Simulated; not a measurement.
Start from `[AlH2][CH2]C(Cl)Cl` and change one atom or group to get `[SH][GeH2][CH](Cl)Cl`.

PBE0-D4/def2-TZVP geometries, multiplicity 1. Each molecule was computed in one conformer, which needn't be the lowest.

Scalar relativity is left out up to krypton.

```tsv
property	`[AlH2][CH2]C(Cl)Cl`
LUMO energy (PBE0/def2-TZVPP) / eV	-1.09
HOMO–LUMO gap (B3LYP/def2-TZVPP) / eV	6.40
HOMO–LUMO gap (ωB97M-V/def2-TZVPP) / eV	11.08
HOMO energy (PBE/def2-TZVPP) / eV	-6.71
HOMO energy (B3LYP/def2-TZVPP) / eV	-7.74
HOMO energy (PBE0/def2-TZVPP) / eV	-7.96
```

What does the change do to each property? (An estimate is asked.)

The calculation gave: 
| property | `[SH][GeH2][CH](Cl)Cl` | shift |
| --- | --- | --- |
| LUMO energy (PBE0/def2-TZVPP) / eV | -0.48 | 0.61 |
| HOMO–LUMO gap (B3LYP/def2-TZVPP) / eV | 6.57 | 0.17 |
| HOMO–LUMO gap (ωB97M-V/def2-TZVPP) / eV | 11.24 | 0.16 |
| HOMO energy (PBE/def2-TZVPP) / eV | -6.30 | 0.41 |
| HOMO energy (B3LYP/def2-TZVPP) / eV | -7.29 | 0.45 |
| HOMO energy (PBE0/def2-TZVPP) / eV | -7.54 | 0.42 |

With PBE0 the HOMO rises by 0.42 eV and the LUMO rises by 0.61 eV, so the gap widens by about 0.19 eV. PBE moves the HOMO by 0.41 eV and ωB97M-V by 0.40 eV.

B3LYP here is the variant with VWN-RPA as its local correlation; programs differ in this.

Positive LUMOs are unbound, so they and the gaps depend on the basis.

Wall-clock times of runs on species here (9 to 10 atoms): PBE0-D4/def2-TZVPP single point (2 runs), 4 to 6 s each; wB97M-V/def2-TZVPP single point (2 runs), 15 to 21 s each; PBE0-D4/def2-TZVP relaxation (2 runs), 40 to 60 s each. They ran on 4 threads of Arm Neoverse V1. The hosts were shared, and the program was a development build.
